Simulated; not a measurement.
One change: `OB(Cl)CF` becomes `OB(Cl)CCl`.

PBE0-D4/def2-TZVP geometries, multiplicity 1. Each molecule was computed in one conformer, which needn't be the lowest.

| property | `OB(Cl)CF` |
| --- | --- |
| HOMO–LUMO gap (PBE0/def2-TZVPP) / eV | 8.63 |
| LUMO energy (PBE/def2-TZVPP) / eV | -1.23 |
| HOMO energy (ωB97M-V/def2-TZVPP) / eV | -11.17 |
| size of the dipole moment (PBE/def2-TZVPP) / D | 3.30 |
| LUMO energy (B3LYP/def2-TZVPP) / eV | -0.46 |
| LUMO energy (ωB97M-V/def2-TZVPP) / eV | 1.55 |

Question: Give the same properties after the change, and the shifts. (Estimate.)

Answer: The calculation gave: 
```csv
property,`OB(Cl)CCl`,shift
HOMO–LUMO gap (PBE0/def2-TZVPP) / eV,8.48,-0.15
LUMO energy (PBE/def2-TZVPP) / eV,-1.24,-0.01
HOMO energy (ωB97M-V/def2-TZVPP) / eV,-10.97,0.20
size of the dipole moment (PBE/def2-TZVPP) / D,1.18,-2.12
LUMO energy (B3LYP/def2-TZVPP) / eV,-0.45,0.01
LUMO energy (ωB97M-V/def2-TZVPP) / eV,1.87,0.32
```

Dipoles are sizes alone; their direction can turn.

B3LYP here is the variant with VWN-RPA as its local correlation; programs differ in this.

Positive LUMOs are unbound, so they and the gaps depend on the basis.

Wall-clock times of runs on species here (8 atoms): PBE0-D4/def2-TZVPP single point (2 runs), 3 to 5.5 s each; PBE0-D4/def2-TZVP vibrational analysis (2 runs), 2 to 3.5 min each. They ran on 2 threads of Arm Neoverse V1 or Arm Neoverse V2. The hosts were shared, and the program was a development build.
